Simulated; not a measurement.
Q: All-electron atom: the rutherfordium ion Rf2+ in [Rn] 5f14 7s2 (the NIST ground configuration). All-electron calculation, non-relativistic Kohn-Sham, PBE, spin-polarised, spherical densities, point nucleus; relativity is left out, which matters for an element this heavy. Program: a radial shooting solver on a logarithmic mesh with Libxc functionals. Some entries of the table are withheld. Estimate them.

orbital  occ.  eigenvalue (hartree)  <r^2> (bohr^2)
1s          2             -4762.888       0.0002819
2s          2             -847.3108        0.004288
2p          6             -823.2064        0.003138
3s          2             -222.6371         0.02536
3p          6             -210.5149         0.02299
3d         10             -187.8592         0.01719
4s          2             -60.22677          0.1091
4p          6             -54.38288          0.1081
4d         10                   (1)          0.1041
4f         14             -28.03551         0.09130
5s          2             -13.95787          0.4333
5p          6             -11.51583          0.4628
5d         10              -7.14187          0.5445
6s          2              -2.50961           2.150
5f         14              -1.82663          0.9140
6p          6                   (2)           2.655
7s          2              -0.63494           12.21

A: 
(1) 4d eigenvalue (hartree): -43.42045
(2) 6p eigenvalue (hartree): -1.80685

Run time: the run behind this took 0.52 s of wall time on one thread (processor not recorded).
